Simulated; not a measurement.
Results of a calculation; reference values are marked as such.
Exchange energies: the exact (Fock) value of the Kohn-Sham orbitals and density-functional approximations, as 100 (|E| - |E exact|)/|E exact|, negative where the magnitude is too small. Species: Sb [Kr] 4d10 5s2 5p3; Ac48+ [Kr] 4d5; Ca2+ [Ar]; Pa84+ [He] 2s2 2p3; Ge2+ [Ar] 3d10 4s2. Level of theory: non-relativistic Kohn-Sham, PBE, spin-polarised, spherical densities, point nucleus (a radial shooting solver on a logarithmic mesh with Libxc functionals). Every spin shell is full or empty, so the densities are truly spherical. Functionals are evaluated on that one density, not self-consistently.

functional             Sb     Ac48+      Ca2+     Pa84+      Ge2+
exact (hartree)  -163.751  -315.298  -34.9360  -114.500  -76.8481
LDA                 -4.82     -4.53     -7.44     -9.44     -5.64
PBE                 -0.43     -0.40     -0.57     -1.02     -0.21
PBEsol              -2.26     -2.10     -3.32     -4.20     -2.44
revPBE              -0.30     -0.25     -0.21     -0.33     0.00
PW91                -0.02     0.00     -0.14     -0.63     +0.22
OPTX                +1.24     +1.59     +0.14     +0.02     +0.96
G96                 +0.34     +0.44     +0.10     -0.09     +0.51
EV93                -0.32     -0.28     +0.83     +1.76     +0.34
SCAN                +0.16     +0.06     +0.29     +0.01     +0.37
Tao-Mo              -0.82     -0.83     -0.27     -0.33     -0.44

Cost: 5 timed runs behind this needed 0.13 to 0.32 s of wall time each (median 0.25 s), on one thread (processor not recorded).
